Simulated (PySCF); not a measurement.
# Finite-field polarisability of Zn²⁺ (zinc, charge +2)

[Ar] 3d10, closed-shell 1S. Calculation: PySCF 2.14, in aug-cc-pwCVTZ-DK (10s9p7d4f3g, 127 functions); the spin-free X2C one-electron Hamiltonian (Gaussian nucleus). Frozen: [Ar]. Energy changes in a uniform field (μhartree):

```json
{"axis": "x", "F (au)": "0.0095", "HF": "-99.108", "MP2": "-115.508", "CCSD": "-109.298", "CCSD(T)": "-111.945"}
{"axis": "x", "F (au)": "0.019", "HF": "-396.542", "MP2": "-462.221", "CCSD": "-437.362", "CCSD(T)": "-447.972"}
```

Question: Derive α along x at CCSD(T) from the two fields.

Answer: With ΔE = −αF²/2 − γF⁴/24, α = −(16 ΔE(F) − ΔE(2F))/(6F²) = 2.480 bohr³.

Question: And the mean polarisability at each level?

Answer: HF 2.196, MP2 2.559, CCSD 2.422, CCSD(T) 2.480 bohr³.
